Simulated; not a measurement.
Results of a calculation; reference values are marked as such.
Q: Mt I, 109 electrons, occupied as [Rn] 5f13 6d8 7s1 7p1 (a chosen configuration; the ground configuration is not known). Code: a radial shooting solver on a logarithmic mesh with Libxc functionals. Model: Dirac Kohn-Sham, PBEsol, spin-unpolarised, spherical densities, finite nucleus; open shells are shared between the two j in proportion to 2j + 1; Fermi nuclear charge, rms radius 6.02 fm (estimated from 0.836 A^(1/3) + 0.57 fm).

Spin-orbit splittings of the eigenvalues, e(l+1/2) - e(l-1/2), with zeta = 2 splitting/(2l+1) and mean radii in bohr:

shell  occ.  splitting (eV)  zeta (eV)  <r> j=l-1/2  <r> j=l+1/2
2p        6            9291       6194      0.03320      0.04605
3p        6            2232       1488       0.1039       0.1268
3d       10           394.7      157.9       0.1082       0.1145
4p        6           628.7      419.1       0.2364       0.2786
4d       10           104.5      41.81       0.2704       0.2818
4f       14               ?          ?       0.2615       0.2669
5p        6           176.4      117.6       0.4879       0.5721
5d       10           25.47      10.19       0.6090       0.6350
5f       13           5.056      1.445       0.7576       0.7759
6p        6           34.78      23.18        1.069        1.307
6d        8           2.524      1.009        1.791        1.942
7p        1           2.192      1.462        3.368        4.784

Estimate the 4f splitting.

A: 30.40 eV (zeta = 8.685 eV).

The run behind this took 0.21 s of wall time on one thread (processor not recorded).
